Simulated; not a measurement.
Someone proposes this structure and relaxes it. [SiH5]−, start shape: trigonal bipyramidal.

```xyz
6

Si     0.0000     0.0000     0.0000
H      0.0000     0.0000     1.5024
H      0.0000     0.0000    -1.5024
H      1.5024     0.0000     0.0000
H     -0.7512     1.3011     0.0000
H     -0.7512    -1.3011     0.0000
```
Charge -1, spin multiplicity 1.

Task: Describe the outcome of relaxing it with frozen-core MP2/def2-TZVPD, restricted.

Result: After 5 energy evaluations the energy has fallen by 14.93 kJ/mol and the intended bonds are there, in a shape that is trigonal bipyramidal. The end point (D3h): minimum.

Final geometry:
Distances (Å): Si1–H2 1.612, Si1–H3 1.612, Si1–H4 1.523, Si1–H5 1.523, Si1–H6 1.523; angles (°): H2–Si1–H3 180.0, H2–Si1–H4 90.0, H2–Si1–H5 90.0, H2–Si1–H6 90.0, H3–Si1–H4 90.0, H3–Si1–H5 90.0, H3–Si1–H6 90.0, H4–Si1–H5 120.0, H4–Si1–H6 120.0, H5–Si1–H6 120.0.

Bonds are judged by distance (1.2 times the sum of covalent radii, 1.32 for bridging hydrogen, 1.5 where pieces are held stiffly; atoms across a flat four-ring of two O, N, S or halogen bridges, and doubly bridged s-block atoms, are not joined).

The first relaxation and Hessian took roughly 26 core-seconds.
